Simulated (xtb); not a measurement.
Someone meant to run GFN2-xTB with ALPB(water) (xtb) on C4H9Cl3Sn, triplet, at the geometry of the source list (GFN-xTB shapes and energies of metal compounds can be far from the true ones) (a higher spin typed on purpose: for a closed-shell molecule this is an excited state).

Here is a job for xtb.
```
$ xtb mol.xyz --gfn 2 --uhf 2 --alpb water --json

# file mol.xyz
17

C     -2.55570000     0.21460000     0.05930000
C     -1.07930000     0.34140000    -0.29060000
C     -0.31020000    -0.93140000     0.04990000
C      1.08890000    -0.96070000    -0.48800000
Sn     2.46520000     0.66390000     0.34860000
Cl     2.88530000     2.37870000    -1.19710000
Cl     1.72010000     1.73630000     2.30180000
Cl     4.57080000    -0.20270000     0.90680000
H     -3.03530000    -0.54530000    -0.55730000
H     -3.06480000     1.16040000    -0.09950000
H     -2.67630000    -0.06830000     1.10360000
H     -0.64780000     1.17620000     0.26630000
H     -0.97110000     0.56080000    -1.35220000
H     -0.30980000    -1.08030000     1.13240000
H     -0.83350000    -1.78830000    -0.39220000
H      1.62230000    -1.87260000    -0.23250000
H      1.13130000    -0.78260000    -1.55940000

# file .CHRG
1
```

What the program printed (banner, timings and long lists left out):

```
   ID    Z sym.   atoms
    1    6 C      1-4
    2   50 Sn     5
    3   17 Cl     6-8
    4    1 H      9-17

           -------------------------------------------------
          |                Calculation Setup                |
           -------------------------------------------------

           -------------------------------------------------
          |                 G F N 2 - x T B                 |
           -------------------------------------------------

      * Solvation model:               ALPB
        Solvent                        water
        Parameter file                 internal GFN2-xTB/ALPB
        Dielectric constant                8.0200E+01
        Reference state                gsolv [1 M gas/solution]
        Free energy shift                  1.0808E-03 Eh       6.7819E-01 kcal/mol
        Temperature                        2.9815E+02 K
        Density                            1.0000E+00 kg/L
        Solvent mass                       1.8000E+01 g/mol
        Interaction kernel             P16
        Born radius scaling (c1)           1.4744E+00
        Born radii integrator          GBOBC
        Born offset                        0.0000E+00 a0       0.0000E+00 AA
        H-bond correction              true
        Ion screening                  false
        Surface tension                    1.0000E-05 Eh       1.5569E+01 dyn/cm
        Grid points                               230 per atom

          ...................................................
          :                      SETUP                      :
          :.................................................:
          :  # basis functions                  65          :
          :  # atomic orbitals                  61          :
          :  # shells                           29          :
          :  # electrons                        49          :
          :  max. iterations                   250          :
          :  Hamiltonian                  GFN2-xTB          :
          :  restarted?                      false          :
          :  GBSA solvation                   true          :
          :  PC potential                    false          :
          :  electronic temp.          300.0000000     K    :
          :  accuracy                    1.0000000          :
          :  -> integral cutoff          0.2500000E+02      :
          :  -> integral neglect         0.1000000E-07      :
[...]
         :: total energy             -28.610730715318 Eh    ::
[...]
     1   6 C    3.956 --     2 C    1.054    10 H    0.977    11 H    0.931
                             9 H    0.905
     2   6 C    3.955 --     1 C    1.054     3 C    1.044    13 H    0.874
                            12 H    0.820
     3   6 C    3.973 --     4 C    1.116     2 C    1.044    14 H    0.869
                            15 H    0.791
     4   6 C    3.889 --     3 C    1.116    16 H    0.913    17 H    0.900
                             5 Sn   0.426     7 Cl   0.130     6 Cl   0.127
                             8 Cl   0.123
     5  50 Sn   3.030 --     7 Cl   0.809     8 Cl   0.788     6 Cl   0.777
                             4 C    0.426
     6  17 Cl   1.205 --     5 Sn   0.777     4 C    0.127     7 Cl   0.124
                             8 Cl   0.116
     7  17 Cl   1.285 --     5 Sn   0.809     4 C    0.130     6 Cl   0.124
                             8 Cl   0.118
     8  17 Cl   1.164 --     5 Sn   0.788     4 C    0.123     7 Cl   0.118
                             6 Cl   0.116
     9   1 H    0.950 --     1 C    0.905
    10   1 H    0.991 --     1 C    0.977
    11   1 H    0.974 --     1 C    0.931
    12   1 H    0.947 --     2 C    0.820
    13   1 H    0.960 --     2 C    0.874
    14   1 H    0.962 --     3 C    0.869
    15   1 H    0.912 --     3 C    0.791
    16   1 H    0.968 --     4 C    0.913
    17   1 H    0.964 --     4 C    0.900
 ---------------------------------------------------------------------------

Topologies differ in total number of bonds
Writing topology from bond orders to xtbtopo.mol

molecular dipole:
                 x           y           z       tot (Debye)
 q only:       -2.328      -2.108      -0.898
   full:       -1.033      -1.454      -0.585       4.770
molecular quadrupole (traceless):
                xx          xy          yy          xz          yz          zz
 q only:       -3.863      -7.061       3.685      -3.550       1.303       0.178
  q+dip:        4.969       0.498      -0.266       0.950       2.812      -4.703
   full:        4.720       0.165      -0.017       0.536       2.625      -4.704

           -------------------------------------------------
          | TOTAL ENERGY              -28.610730715318 Eh   |
          | GRADIENT NORM               0.050876243366 Eh/α |
          | HOMO-LUMO GAP               2.595488259827 eV   |
           -------------------------------------------------

normal termination of xtb
```

### Question
Diagnose this run.

### Answer
A .CHRG file left from another job sets the charge, as no --chrg was typed. The molecule becomes a +1 cation with 49 electrons, an odd count that cannot form a triplet: despite --uhf 2, the run has one unpaired electron (a doublet). The run ends without an error, but with the wrong result: -28.61073 Eh against -28.93973 Eh for the correct input (206.5 kcal/mol). Signs: gap 2.60 eV in place of 5.36 eV; gradient norm 0.051 Eh/bohr in place of 0.088 Eh/bohr. Mend: delete the file or type --chrg.
```diff
-$ xtb mol.xyz --gfn 2 --uhf 2 --alpb water --json
+$ xtb mol.xyz --gfn 2 --chrg 0 --uhf 2 --alpb water --json
-# file .CHRG
-1
-
```
